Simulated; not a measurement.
Reactions of CH6FGeN, SMILES `[NH2][GeH2][CH2]F`.

Computed with an electronic-structure code on PBE0-D4/def2-TZVP structures; ΔE is electronic, products minus reactants. CBS: MP2 limit from def2 TZ/QZ plus the TZ coupled-cluster correction, frozen cores. This one scheme is used for every species. Functionals use def2-TZVPP. Elements past krypton have def2 core potentials. For Br, Ge, Sn outer-core shells are correlated without core-valence functions, which leaves a few kJ/mol of doubt a bond. Scalar relativity is left out up to krypton. Each species was taken in one conformer, which may not be the lowest.

| reaction | PBE-D4 (kJ/mol) | CCSD(T)/CBS(def2) (kJ/mol) |
| --- | --- | --- |
| `[NH2][GeH2][CH2]F` + `O[Si](F)(Cl)Br` → `F[CH2][GeH2][Br]` + `N[Si](O)(F)Cl` | -67 | -68 |
| `[NH2][GeH2][CH2]F` + `N[SiH](F)F` → `[NH2][GeH2][Si](N)(F)F` + `CF` | -36 | -25 |
| `[NH2][GeH2][CH2]F` + `[CH3][Zn][CH2]Cl` → `[NH2][GeH2][CH2]Cl` + `[CH3][Zn][CH2]F` | 5 | 5 |
| `[NH2][GeH2][CH2]F` + `N[SiH](O)[SnH3]` → `[NH2][GeH2][SiH](N)O` + `F[CH2][SnH3]` | 19 | 20 |
| `[NH2][GeH2][CH2]F` + H₂O → `[NH2][GeH2][CH2]O` + H–F | -11 | -11 |
| `[NH2][GeH2][CH2]F` + `C=NBC` → `C=[N][GeH2][NH2]` + `CBCF` | 88 | 70 |
| `[NH2][GeH2][CH2]F` + `C[SiH]1CO1` → `F[CH2][GeH3]` + `C[Si@H]1O[C@@H]1N` | 30 | 45 |
| `[NH2][GeH2][CH2]F` + `N[SiH2]CCl` → `N[SiH2][CH2][GeH2][NH2]` + `FCCl` | -48 | -47 |
| `[NH2][GeH2][CH2]F` + `[NH2][GeH2][OH]` → `[NH2][GeH2][O][GeH2][NH2]` + `CF` | -80 | -90 |
| `[NH2][GeH2][CH2]F` + `O[SiH2][SiH](F)Cl` → `[NH2][GeH2][SiH2]O` + `FC[SiH](F)Cl` | -38 | -36 |

Largest T1 diagnostic: 0.014, for `C=NBC`.

Wall times of runs on species here (2 to 15 atoms): PBE-D4/def2-TZVPP single point (30 runs), 0.2 to 15 s each on 2 to 4 threads, plus one NVIDIA H100 GPU for 4 of the runs; PBE0-D4/def2-TZVP vibrational analysis (17 runs), 0.8 s to 3.5 min each on 2 to 4 threads. They ran on various AMD EPYC, Arm Neoverse and Intel Xeon processors (where recorded). Some hosts and some GPUs were shared, so the times are rough. The program was a development build.
